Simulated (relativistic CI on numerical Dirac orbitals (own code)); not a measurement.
Method of calculation: Dirac-Coulomb-Breit CI, KLI orbitals optimised for each configuration, model QED (radiative potential, 1s self-energy scaled to tabulated hydrogen-like ionisation energies), unscaled Slater integrals (own radial code, finite nucleus).

The strongest absorption lines from the ground level of an ion, among the configurations computed and to levels below about 9680 eV (vacuum wavelength in Å, gf): 1.6856 (0.42), 1.9377 (0.069), 2.1275 (1.6), 2.1779 (0.16), 2.6136 (0.5), 5.9710 (0.86), 16.161 (0.55), 32.876 (0.015).

**Question.** Which ion is it?
A. Md85+
B. Fr69+
C. Md83+
D. Hs90+

**Answer.** C. Md83+ has 18 electrons and the ground level 3s²3p⁶ ¹S0; the strongest line goes to 3s²3p⁵4d ¹P°1. The pattern of lines fixes the number of electrons, and along that sequence the line energies rise steadily with the charge (about as its square where n changes within one kind of shell, about linearly where n is kept but much faster in heavy ions where fine structure, which grows about as Z⁴, sets the gap, and irregularly where shells cross), which fixes Z. Configurations outside the model, such as inner-shell arrays, can give stronger lines. At this charge energies of transitions that change n are usually good to better than 1 %, and those within a shell (Δn = 0) to a few per cent.

LS names give the leading component of a level, which can be under half, so a name can repeat, a term be missing and a line seem to break the LS rules.

Cost: the run behind this took 1.1 s of wall time on one thread of Intel Xeon 6975P-C (Granite Rapids). The host was shared with other jobs, which can slow a run.
